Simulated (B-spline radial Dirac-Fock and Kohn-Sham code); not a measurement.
# The Ir-like isoelectronic sequence (77 electrons), Z = 89 to 98

Method: ΔSCF Dirac-Fock with Breit, self-energy and vacuum polarisation, finite nucleus, configuration average. Computed with an atomic code on a B-spline grid. Binding energies in eV, tabulated ground configurations ([Xe] 4f14 5d9 throughout). No correlation.

```
  ion    2p1/2   4p1/2   4d3/2  5p1/2  outermost level  NIST ionisation energy
Ac¹²⁺  19277.2  1311.6   871.0  400.5       259.2 (5d)                 255 ± 3
Th¹³⁺  19910.4  1389.7   930.9  438.7       289.2 (5d)                 285 ± 3
Pa¹⁴⁺  20560.1  1470.5   992.7  478.4       320.5 (5d)                 316 ± 3
 U¹⁵⁺  21226.3  1554.1  1056.4  519.6       353.0 (5d)                 348 ± 3
Np¹⁶⁺  21909.9  1640.5  1122.1  562.4       386.6 (5d)                 382 ± 3
Pu¹⁷⁺  22611.0  1729.7  1189.8  606.8       421.5 (5d)                 416 ± 3
Am¹⁸⁺        ?       ?       ?      ?                ?                       ?
Cm¹⁹⁺  24068.5  1916.7  1330.8  700.2       494.9 (5d)                 489 ± 4
Bk²⁰⁺  24825.9  2014.5  1404.2  749.3       533.4 (5d)                 526 ± 4
Cf²¹⁺  25603.1  2115.4  1479.5  799.9       573.1 (5d)                 566 ± 4
```

Problem. Fill in the row of Am¹⁸⁺.

Solution. 2p1/2 23330.3, 4p1/2 1821.7, 4d3/2 1259.3, 5p1/2 652.7, outermost 457.6 (5d), NIST 451 ± 3 eV.

NIST's values are for the lowest levels; a dash marks a value that is missing or belongs to another shell. Their kind here: theoretical. Where a p, d or f shell is open in either ion the computed value averages over both j values and all terms, while the table refers to the lowest levels; that difference holds spin-orbit splitting (largest in heavy or highly charged ions), term energies where several electrons share open shells, and correlation, and it can reach 10 % or more.
